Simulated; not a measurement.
`C[O][Sn]([F])([F])[GeH3]` and `C[O][Sn]([NH2])([F])[F]` differ in one atom or group.

PBE0-D4/def2-TZVP geometries, multiplicity 1. Each molecule was computed in one conformer, which needn't be the lowest.

Elements past krypton have def2 core potentials. Outer-core shells of Ge, Sn are correlated without core-valence functions. Scalar relativity is left out up to krypton. Spin–orbit coupling is left out.

```
                                                                                  property  `C[O][Sn]([F])([F])[GeH3]`
ideal-gas entropy at 298 K and 1 bar (rigid rotor, harmonic PBE0-D4/def2-TZVP) / J/(mol·K)                         462
                                                        HOMO energy (PBE0/def2-TZVPP) / eV                       -8.18
                                            size of the dipole moment (PBE/def2-TZVPP) / D                        3.45
                                      vertical ionisation energy (CCSD(T)/def2-TZVPP) / eV                       10.46
                                                         LUMO energy (PBE/def2-TZVPP) / eV                       -2.54
                                        size of the dipole moment (ωB97M-V/def2-TZVPP) / D                        3.68
```

Task: Give the same properties after the change, and the shifts. (An estimate is asked.)

Result: the program gave:
| property | `C[O][Sn]([NH2])([F])[F]` | shift |
| --- | --- | --- |
| ideal-gas entropy at 298 K and 1 bar (rigid rotor, harmonic PBE0-D4/def2-TZVP) / J/(mol·K) | 419 | -43 |
| HOMO energy (PBE0/def2-TZVPP) / eV | -8.48 | -0.30 |
| size of the dipole moment (PBE/def2-TZVPP) / D | 2.07 | -1.38 |
| vertical ionisation energy (CCSD(T)/def2-TZVPP) / eV | 10.94 | 0.48 |
| LUMO energy (PBE/def2-TZVPP) / eV | -2.85 | -0.31 |
| size of the dipole moment (ωB97M-V/def2-TZVPP) / D | 2.08 | -1.60 |

With PBE0 the HOMO falls by 0.30 eV and the LUMO falls by 0.24 eV, so the gap widens by about 0.06 eV. PBE moves the HOMO by -0.29 eV and ωB97M-V by -0.30 eV. The zero-point energy changes by 5.5 kJ/mol with -3 modes. Dipoles are sizes alone; their direction can turn. Modes under 60 cm⁻¹, often nearly free rotors, make the harmonic entropy too high.

Positive LUMOs are unbound, so they and the gaps depend on the basis.

Wall times of runs on species here (11 to 12 atoms): PBE0-D4/def2-TZVPP single point (2 runs), 4.8 to 5.5 s each on 2 to 3 threads, plus one NVIDIA H100 GPU for one of the runs; wB97M-V/def2-TZVPP single point (2 runs), 4.4 to 19 s each on 2 to 3 threads, plus one NVIDIA H100 GPU for one of the runs; CCSD(T)/def2-TZVPP single point (2 runs), 13 to 15 s each on one NVIDIA H100 GPU, with 2 to 3 threads; PBE0-D4/def2-TZVP vibrational analysis (2 runs), 98 s to 2.6 min each on one NVIDIA H100 GPU, with 2 to 3 threads. The processor wasn't recorded. Some GPUs were shared, so the times are rough. The program was a development build.
